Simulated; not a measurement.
Basis sets compared for GeHMe3 (C₃H₁₀Ge). Charge 0, multiplicity 1. Geometry PBE-D4/def2-SVP. The program on 4 threads of Arm Neoverse V1 on a shared host; times are rough, and most runs start from earlier orbitals.

Cartesian coordinates in Å:
```
C 0.307 0.263 -1.822
C -1.674 0.405 0.720
C 1.223 -0.985 1.008
Ge 0.208 0.462 0.136
H 0.827 1.836 0.542
H -0.244 1.080 -2.329
H -0.139 -0.703 -2.133
H 1.360 0.287 -2.167
H -1.748 0.519 1.820
H -2.134 -0.563 0.439
H -2.257 1.219 0.246
H 1.176 -0.889 2.111
H 2.288 -0.958 0.702
H 0.805 -1.972 0.727
```

Binding counts from free atoms (C triplet, Ge triplet, H doublet) in the same basis, without a counterpoise term.

```tsv
level	functions	energy (Eh)	HOMO (eV)	LUMO (eV)	binding per atom (eV)	wall time
PBE-D4/def2-SVP	124	-2196.5122	-6.95	0.80	3.75	1.2 s
PBE0-D4/def2-SVP	124	-2196.6005	-8.25	1.62	3.73	1.4 s
```

(1) Estimate the rows for PBE-D4/def2-TZVP (with forces), PBE0-D4/def2-TZVP.

Answers

(1) 
```
                         level  functions  energy (Eh)  HOMO (eV)  LUMO (eV)  binding per atom (eV)  wall time
PBE-D4/def2-TZVP (with forces)        201   -2196.9098      -7.02       0.26                   3.74      2.5 s
             PBE0-D4/def2-TZVP        201   -2196.9918      -8.26       1.02                   3.71      3.5 s
```
